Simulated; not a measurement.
Input (CAM-B3LYP/def2-TZVPD):

Input:
```yaml
crystal:
  periodic: [false, false, false]
  atoms:
    - {symbol: K, position_ang: [-0.00000000, -0.00000000, -0.70776611]}
    - {symbol: F, position_ang: [0.00000000, 0.00000000, 1.49417289]}
basis:
  gaussian:
    orbitals: def2-TZVPD
hamiltonian:
  xc: {name: CAM-B3LYP}
magnetization: {spin_polarized: true, initial_magnetization: 2}
```

End of the output:

```
integrals: 0.02 GiB planned
565 factors; their error is unknown
integrals: 0.05 GiB planned
186 factors; integrals over basis functions are off by at most 4.0e-5 eV
mean field: 0.27 GiB planned
mean field evaluation 1: about -19038.4237 eV, gradient 7.1e0 eV
mean field evaluation 2: about -19038.5755 eV, gradient 2.5e0 eV
mean field evaluation 4: about -19038.6013 eV, gradient 1.9e-1 eV
mean field evaluation 8: about -19038.6703 eV, gradient 2.8e-2 eV
mean field evaluation 16: about -19038.6703 eV, gradient 9.2e-5 eV
mean field -19038.67032230 eV, -699.6582294704 hartree, gradient 7.0e-6 eV, S^2 2.001791; 1 other end points of the search recorded, 0 dependent functions left out
reference -19038.67040960 eV, -699.6582326787 hartree; 15, 13 occupied and 61, 63 virtual orbitals, 565 factors
Total energy: -19038.67040960 eV, -699.6582326787 hartree
```

This state (charge 0, triplet) is run at the relaxed geometry of the species with charge 0 and multiplicity 1, and is a spin state other than that species' own.
